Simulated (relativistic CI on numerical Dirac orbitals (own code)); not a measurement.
A reference radial Dirac CI calculation of Md I gave the lowest total energy -35701.57487 Ha in 15 SCF steps, from this input:

```
atom Md  Z=101  charge=0  electrons=101
nucleus A=258  rms_radius_fm=5.8921
hamiltonian dirac-coulomb  breit=on  qed=on  c_scale=1
orbitals kli  potential=per-configuration
slater_scale 1
correlation none
mixing on
grid step=0.0125 r_max=323.6
scf mixing=0.4 start=green max_iterations=150 tolerance=2e-08 node_fill=0.05
configurations
  [Rn] 5f13 7s2
end
```

One setting was then changed (and the iteration limit cut to 58), and the output read:

```
error: configuration [Rn] 5f13 7s2 has 101 electrons, the ion has 99
end: refused
```

**Question.** Which setting was changed?
A. SCF mixing
B. grid step
C. start potential
D. charge

**Answer.** D. The charge 2. This setting is bad on purpose; its numbers may not be properties of the ion.
